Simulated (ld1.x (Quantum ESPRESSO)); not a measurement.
Np: RRKJ pseudisation with PBEsol, scalar-relativistic reference atom.

```
Element                 : neptunium (Np)
Generator               : ld1.x (Quantum ESPRESSO) 7.5
Type                    : norm-conserving RRKJ (Kleinman–Bylander form)
Functional              : PBEsol
Relativity              : scalar-relativistic
Frozen core             : [Xe] 4f14 5d10
Valence charge          : 15
Reference configuration : 5f4 6s2 6p6 6d1 7s2 7p0
Partial waves           : 6p (bound): rc 2.90 bohr; 6d (bound): rc 2.45 bohr; 5f (bound): rc 1.25 bohr; 6s (bound): rc 1.55 bohr
Local potential         : the s channel
Core correction         : a·sin(br)/r model core inside 0.75 bohr
```

Occupied shells without a wave of their own: 7s. They enter only through the test configuration that unscreens the potential, and ld1.x also counts them in the model core charge.

All-electron outer shells of the reference configuration (PBEsol, scalar-relativistic, ld1.x):

| shell | level (eV) | outermost node (bohr) | outermost maximum (bohr) |
| --- | --- | --- | --- |
| 5p | -217.27 | 0.40 | 0.69 |
| 5d | -104.61 | 0.42 | 0.78 |
| 6s | -50.01 | 0.76 | 1.32 |
| 6p | -24.01 | 0.87 | 1.58 |
| 7s | -4.34 | 1.71 | 3.42 |
| 5f | -4.29 | 0.43 | 1.02 |
| 6d | -2.29 | 1.05 | 2.35 |
| 7p | -1.11 | 2.17 | 4.85 |

Is a potential produced?

No. ld1.x (Quantum ESPRESSO) 7.5 stopped with "compute_chi: n is too large": near the origin the numerical χ = (ε − T − V_loc)φ did not join its small-r series within 0.05 bohr.

The calculation behind this lasted 0.14 s of wall time on one thread (processor not recorded).
